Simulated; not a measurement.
Og, 118 electrons, occupied as [Rn] 5f14 6d10 7s2 7p6 (a chosen configuration; the ground configuration is not known). Method: Dirac Kohn-Sham, PBEsol, spin-unpolarised, spherical densities, finite nucleus; Fermi nuclear charge, rms radius 6.14 fm (estimated from 0.836 A^(1/3) + 0.57 fm); computed with a radial shooting solver on a logarithmic mesh with Libxc functionals.

X-ray form factor f0, the Fourier transform of the density (f0(0) = 118):

sin(theta)/lambda (1/angstrom)  f0 (electrons)
0.05                                   116.268
0.1                                    111.877
0.15                                   106.325
0.2                                    100.621
0.25                                    95.167
0.3                                     90.063
0.4                                     80.920
0.5                                     73.097
0.6                                     66.414
0.8                                     55.732
1                                       47.717
1.25                                    40.366
1.5                                     35.003
2                                       27.206

Time and hardware: the calculation behind this needed 6.8 s (wall time) on one thread (processor not recorded).
